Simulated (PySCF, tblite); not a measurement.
Species: C3H7FO2Si2.
Geometry (GFN2-xTB, Å), atoms numbered from 1 in this order:
```
atom  x, y, z in Å
C1     0.3468   -0.1567    2.5453
C2     0.4773   -0.6458    1.3203
Si3   -0.2616    0.1453   -0.2347
O4    -1.1238    1.4884    0.0882
C5    -1.5302   -1.1740   -0.8439
O6    -2.7116   -0.9203   -0.8742
Si7    1.2628    0.8430   -1.8104
F8     2.0667   -0.4784   -2.2855
H9     0.7948   -0.6234    3.4093
H10   -0.2194    0.7409    2.7350
H11    1.0667   -1.5457    1.1887
H12   -2.0539    1.4282    0.3004
H13   -1.1841   -2.1762   -1.1677
H14    0.7366    1.3680   -3.0682
H15    2.3286    1.7147   -1.3245
```

Computed, not measured: B3LYP/def2-SVPD in PySCF (dipole) on a GFN2-xTB geometry, gas phase.

Masses are those of the commonest isotopes; rigid-rotor values at the optimised geometry. The values belong to one conformer with, in the numbering `[CH2:1]=[CH:2][Si@:3]([OH:4])([CH:5]=[O:6])[SiH2:7][F:8]`, C1–C2–Si3–O4 -2°, C2–Si3–O4–H -88°, C2–Si3–C5–O6 116°, C2–Si3–Si7–F8 61°.

Give the principal moments of inertia and the rotational constants in MHz.

Ia = 330.74, Ib = 500.87, Ic = 628.07 u·Å²; 505379 MHz·u·Å²/I gives A = 1528, B = 1009, C = 804.6 MHz.

Classify the top.

An asymmetric top: κ = (2 × 1009 − 1528 − 804.6)/(1528 − 804.6) ≈ -0.44.

What does the inertial defect say?

Not planar: Δ = Ic − Ia − Ib = -203.53 u·Å². For a rigid frame Δ = −2 Σ m c², so Σ m c² = 101.76 u·Å² lies off the ab plane: 14.16 from hydrogen and 87.61 from heavier atoms. The atom farthest from that plane is 1.91 Å away.

Give the other two planar moments, Paa and Pbb, and the rms extents of the mass along the axes.

Paa = Σ m a² = (Ib + Ic − Ia)/2 = 399.10 and Pbb = Σ m b² = (Ia + Ic − Ib)/2 = 228.97 u·Å². With the mass M = 150.00 u, the rms extents √(P/M) along a, b and c are 1.63, 1.24, 0.82 Å.

Which lines would a microwave search look for?

The dipole components are |μa| = 0.66 D, |μb| = 1.66 D, |μc| = 0.02 D. The squared components, which scale the intensities, stand as 0.16 : 1.00 : 0.00 (a : b : c). Some lines, for components of 0.1 D or more:

```
type  branch         J(Ka,Kc)   MHz  lower level (cm⁻¹)
   a       Q  2(1,1) ← 2(1,2)   613               0.192
   b       Q  1(1,0) ← 1(0,1)   723               0.060
   b       Q  2(2,0) ← 2(1,1)  1607               0.212
   b       Q  3(3,0) ← 3(2,1)  2911               0.454
   a       R  2(0,2) ← 1(0,1)  3578               0.060
   b       R  3(1,2) ← 2(2,1)  4155               0.264
   b       R  3(1,3) ← 2(0,2)  5471               0.180
   a       R  3(2,1) ← 2(2,0)  5622               0.266
   b       R  2(2,0) ← 1(1,1)  5643               0.078
   a       R  3(1,2) ← 2(1,1)  5712               0.212
   b       R  3(2,2) ← 2(1,1)  6998               0.212
   b       R  3(2,1) ← 2(1,2)  7842               0.192
```

Estimate the classical rotational partition function at 50 K, 200 K and 500 K.

Point group C1, symmetry number σ = 1; q = (√π/σ)·√((kT/h)³/(ABC)), k/h = 20836.6 MHz/K: 53500 at 50 K, 428000 at 200 K, 1690000 at 500 K.

Its GFN2-xTB frequencies are all real (lowest 21 cm⁻¹). Constants of a rigid frame at the computed geometry: no zero-point averaging, no centrifugal distortion.

Wall time with 15 atoms in the input: TDDFT B3LYP/def2-SVPD in PySCF, 92 s, on one thread of Arm Neoverse N1. Time covers all that its run computed. The hosts were shared with other jobs.
